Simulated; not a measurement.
Values are calculated unless marked as measured or tabulated.
Question: Isoelectronic series with 12 electrons, all held in the configuration [Ne] 3s2, which need not be the ground one along the series. Code: a radial shooting solver on a logarithmic mesh with Libxc functionals. Model: Dirac Kohn-Sham, BLYP, spin-unpolarised, spherical densities, finite nucleus; Fermi nuclear charge, rms radius of each element as measured or else 0.836 A^(1/3) + 0.57 fm. Total energies (hartree) and mean radii <r> (bohr):

ion     E (hartree)    3s1/2    2p3/2    2p1/2    2s1/2
Mg       -200.41795    3.136   0.6908   0.6884   0.6980
Ca8+     -658.41898   0.9988   0.3243   0.3219   0.3611
Ni16+   -1393.87571   0.6168   0.2127   0.2096   0.2415
Kr24+   -2413.84036   0.4458   0.1582   0.1544   0.1803
Ru32+   -3728.84085   0.3476   0.1257   0.1212   0.1428
Te40+   -5353.29877   0.2833   0.1042  0.09889   0.1174
Nd48+    -7306.4715   0.2377  0.08879  0.08268  0.09883
Er56+    -9613.7813   0.2035  0.07723  0.07027  0.08459
Os64+   -12309.2080   0.1765  0.06821  0.06035  0.07321
Po72+   -15438.3771   0.1546  0.06096  0.05213  0.06382
U80+    -19063.3936   0.1363  0.05499  0.04513  0.05585
Fm88+   -23274.6261   0.1206  0.04999  0.03899  0.04891
Lv104+  -34039.3871  0.09429  0.04206  0.02831  0.03711

Estimate the row of Hs96+.

Answer: E (hartree) -28201.3148; 3s1/2 0.1067; 2p3/2 0.04574; 2p1/2 0.03345; 2s1/2 0.04273.

Cost: 14 timed runs behind this needed 0.07 to 0.09 s of wall time each (median 0.08 s), on one thread (processor not recorded).
